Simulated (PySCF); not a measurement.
Isomers of C6H13FO2.

All values: PBE0/pcSseg-1 (PySCF) at GFN2-xTB geometries, gas phase, one conformer each.

Question: Rank by HOMO energy, highest first.
A. `[CH3:1][CH2:2][O:3][C@H:4]([F:5])[O:6][CH:7]([CH3:8])[CH3:9]` with C1–C2–O3–C4 71°, C2–O3–C4–F5 -83°, O3–C4–O6–C7 -175°, C4–O6–C7–C8 139°
B. `[CH3:1][C@@H:2]([OH:3])[CH2:4][C@H:5]([CH3:6])[O:7][CH2:8][F:9]` with C1–C2–O3–H 59°, C1–C2–C4–C5 178°, C2–C4–C5–C6 -81°, C4–C5–O7–C8 -160°, C5–O7–C8–F9 -79°
C. `[CH3:1][O:2][C@@H:3]([CH3:4])[C@:5]([CH3:6])([F:7])[O:8][CH3:9]` with C1–O2–C3–C4 153°, O2–C3–C5–C6 -52°, C3–C5–O8–C9 179°

Answer: C (-7.28 eV), B (-7.96 eV), A (-8.08 eV).

Question: Rank by the highest Hirshfeld charge on any atom, lowest value first.
A. `[CH3:1][C@@H:2]([OH:3])[CH2:4][C@H:5]([CH3:6])[O:7][CH2:8][F:9]` with C1–C2–O3–H 59°, C1–C2–C4–C5 178°, C2–C4–C5–C6 -81°, C4–C5–O7–C8 -160°, C5–O7–C8–F9 -79°
B. `[CH3:1][O:2][C:3]([CH3:4])([CH3:5])[CH2:6][O:7][CH2:8][F:9]` with C1–O2–C3–C4 -170°, O2–C3–C6–O7 -79°, C3–C6–O7–C8 -178°, C6–O7–C8–F9 68°
C. `[CH3:1][CH2:2][O:3][C@H:4]([F:5])[O:6][CH:7]([CH3:8])[CH3:9]` with C1–C2–O3–C4 71°, C2–O3–C4–F5 -83°, O3–C4–O6–C7 -175°, C4–O6–C7–C8 139°

Answer: B (+0.090 e), A (+0.161 e), C (+0.181 e).

All values together:

```tsv
SMILES	μ (D)	HOMO (eV)	LUMO (eV)	lowest IAO charge (e)	highest IAO charge (e)	lowest Hirshfeld charge (e)	highest Hirshfeld charge (e)
C[C@@H](O)C[C@H](C)OCF	2.15	-7.96	1.19	-0.551 (O)	+0.341 (H)	-0.220 (O)	+0.161 (H)
CCO[C@H](F)OC(C)C	2.33	-8.08	1.45	-0.438 (C)	+0.522 (C)	-0.138 (O)	+0.181 (C)
CO[C@@H](C)[C@](C)(F)OC	1.57	-7.28	1.53	-0.453 (C)	+0.463 (C)	-0.140 (C)	+0.164 (C)
COC(C)(C)COCF	0.81	-7.20	1.48	-0.441 (C)	+0.236 (C)	-0.142 (O)	+0.090 (C)
```

Conformers: `[CH3:1][C@@H:2]([OH:3])[CH2:4][C@H:5]([CH3:6])[O:7][CH2:8][F:9]` with C1–C2–O3–H 59°, C1–C2–C4–C5 178°, C2–C4–C5–C6 -81°, C4–C5–O7–C8 -160°, C5–O7–C8–F9 -79°; `[CH3:1][CH2:2][O:3][C@H:4]([F:5])[O:6][CH:7]([CH3:8])[CH3:9]` with C1–C2–O3–C4 71°, C2–O3–C4–F5 -83°, O3–C4–O6–C7 -175°, C4–O6–C7–C8 139°; `[CH3:1][O:2][C@@H:3]([CH3:4])[C@:5]([CH3:6])([F:7])[O:8][CH3:9]` with C1–O2–C3–C4 153°, O2–C3–C5–C6 -52°, C3–C5–O8–C9 179°; `[CH3:1][O:2][C:3]([CH3:4])([CH3:5])[CH2:6][O:7][CH2:8][F:9]` with C1–O2–C3–C4 -170°, O2–C3–C6–O7 -79°, C3–C6–O7–C8 -178°, C6–O7–C8–F9 68°.

Time and hardware: 4 timed runs behind this (PBE0/pcSseg-1 NMR shielding; inputs of 22 atoms) needed 39 s to 2 min of wall time each, on one thread of Arm Neoverse N1 or Arm Neoverse V2 (where recorded). Some hosts were shared with other jobs.
